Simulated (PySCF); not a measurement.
Gas-phase reaction: In(CH3)3 + 2 C3H3 (propargyl) = InCH3 + 2 C4H6 (cyclic)

Computed with PySCF and rigid-rotor harmonic-oscillator thermochemistry at 1 bar. † marks an energy on the PBE0/def2-TZVP geometry and frequencies; other levels use their own. MP2 and CCSD(T) freeze the core. Open shells (unrestricted): C3H3 (propargyl) (multiplicity 2); the rest are closed-shell singlets. B3LYP is the form with VWN-RPA correlation. In: scalar-relativistic def2 core potential, no spin-orbit coupling. InCH3: computed as isolated molecules; such fragments, hydroxides, amides, oligomers or adducts are transient or little studied in the gas. MP2 isn't extrapolated to the basis-set limit. CCSD(T) isn't extrapolated to the basis-set limit. Warning, large T1 diagnostic: C3H3 (propargyl) (CCSD(T)/def2-SVP†). Warning, spin contamination: C3H3 (propargyl) (CCSD(T)/def2-SVP†, HF/def2-TZVP†, MP2/def2-SVP†).

| level | ΔH°(298 K), kJ |
|---|---|
| B3LYP/def2-TZVP† | (withheld) |
| BLYP/def2-TZVP† | -238 |
| CCSD(T)/def2-SVP† | -330 |
| HF/def2-TZVP† | -166 |
| M06-2X/def2-TZVP† | (withheld) |
| MP2/def2-SVP† | (withheld) |
| PBE/def2-SVP | -348 |
| PBE/def2-TZVP† | -298 |
| PBE0/def2-TZVP | (withheld) |
| LDA/def2-TZVP† | -372 |
| ωB97X-V/def2-TZVP† | -311 |

Problem. What belongs in the gaps?

Solution. 
- B3LYP/def2-TZVP†, ΔH°(298 K), kJ: -262
- M06-2X/def2-TZVP†, ΔH°(298 K), kJ: -298
- MP2/def2-SVP†, ΔH°(298 K), kJ: -390
- PBE0/def2-TZVP, ΔH°(298 K), kJ: -311
